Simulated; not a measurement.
The numbers below are computed, except where a source is named.
Si3+, configuration [He] 2s1 2p6 3s1 4f1 (not the ground configuration).

Level of theory: scalar-relativistic Kohn-Sham, BLYP, spin-unpolarised, spherical densities, point nucleus (a radial shooting solver on a logarithmic mesh with Libxc functionals).

Energy parts (hartree):
total: -281.29864
kinetic: 282.07554
electron-nucleus: -649.00133
Hartree: 104.41489
exchange-correlation: -18.78774

Orbitals (lengths in bohr, moments of r in powers of bohr; r(max) is where P^2 peaks; r(90%) holds 90 % of the orbital's charge):
| orbital | occ. | eigenvalue (hartree) | r(max) | r(90%) | <1/r> |
|---|---|---|---|---|---|
| 1s | 2 | -68.46883 | 0.07256 | 0.199 | 13.65 |
| 2s | 1 | -7.49623 | 0.4479 | 0.865 | 2.653 |
| 2p | 6 | -5.92372 | 0.3784 | 0.853 | 2.551 |
| 3s | 1 | -1.82391 | 1.492 | 2.47 | 0.8345 |
| 3p | 0 | -1.46956 | 1.588 | 2.70 | 0.7592 |
| 3d | 0 | -1.00403 | 1.653 | 3.11 | 0.6052 |
| 4s | 0 | -0.74626 | 3.517 | 5.18 | 0.3816 |
| 4f | 1 | -0.42551 | 3.804 | 6.29 | 0.2649 |
| 5f | 0 | -0.24646 | 8.089 | 11.3 | 0.1629 |

The highest occupied level is 4f at -11.579 eV. The configuration is held as typed, so some empty levels lie below it. Summed over all electrons, <r^2> = 26.26 bohr^2, which gives a Langevin (diamagnetic) susceptibility term of -20.8 x 10^-6 cm^3/mol.

Run time: the calculation behind this needed 0.05 s on one thread (processor not recorded).
